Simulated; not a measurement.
Q: At77+, 8 electrons, occupied as [He] 2s2 2p4. Calculated with a radial shooting solver on a logarithmic mesh with Libxc functionals: Dirac Kohn-Sham, PBE, spin-unpolarised, spherical densities, point nucleus; open shells are shared between the two j in proportion to 2j + 1. Some entries of the table are withheld. Estimate them.

orbital     occ.  eigenvalue (eV)  <1/r> (bohr^-1)
1s1/2          2        -104339.0              (1)
2s1/2          2        -25093.50            27.44
2p1/2    1.33333        -24630.01            27.28
2p3/2    2.66667        -21871.09            21.36
3s1/2          0        -10510.44            11.18
3p1/2          0              (2)              (3)
3p3/2          0              (4)              (5)

A: 
(1) 1s1/2 <1/r> (bohr^-1): 107.6
(2) 3p1/2 eigenvalue (eV): -10355.67
(3) 3p1/2 <1/r> (bohr^-1): 11.10
(4) 3p3/2 eigenvalue (eV): -9570.976
(5) 3p3/2 <1/r> (bohr^-1): 9.414

Time and hardware: the calculation behind this needed 0.06 s of wall time on one thread (processor not recorded).
